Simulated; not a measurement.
Task: All-electron atom: Ac3+ in [Rn]. All-electron calculation, scalar-relativistic Kohn-Sham, PBE, spin-unpolarised, spherical densities, finite nucleus; Fermi nuclear charge, rms radius 5.6697 fm. Program: a radial shooting solver on a logarithmic mesh with Libxc functionals. Some entries of the table are withheld. Estimate them.

orbital,occ.,eigenvalue (eV),<1/r> (bohr^-1),r(max) (bohr)
1s,2,-107011.7,115.7,0.008618
2s,2,-19775.73,27.25,(1)
2p,6,-16620.79,23.16,0.04303
3s,2,-4948.346,10.07,0.1435
3p,6,-4064.249,8.909,0.1455
3d,10,-3255.297,(2),0.1188
4s,2,-1246.051,4.380,0.3204
4p,6,-956.7101,3.884,0.3409
4d,10,-651.3592,3.507,0.3445
4f,14,-322.8583,3.154,0.3020
5s,2,-284.4346,1.942,0.6741
5p,6,-197.1058,1.679,0.7485
5d,10,-102.0429,1.373,0.8565
6s,2,-62.1144,0.8235,1.461
6p,6,-41.2483,(3),1.736
5f,0,-20.9507,0.7814,1.239
6d,0,-20.9260,0.4625,2.376
7s,0,-20.3822,0.3665,3.276

Result: 
(1) 2s r(max) (bohr): 0.05080
(2) 3d <1/r> (bohr^-1): 8.297
(3) 6p <1/r> (bohr^-1): 0.6679

The run behind this took 11 s of wall time on one thread (processor not recorded).
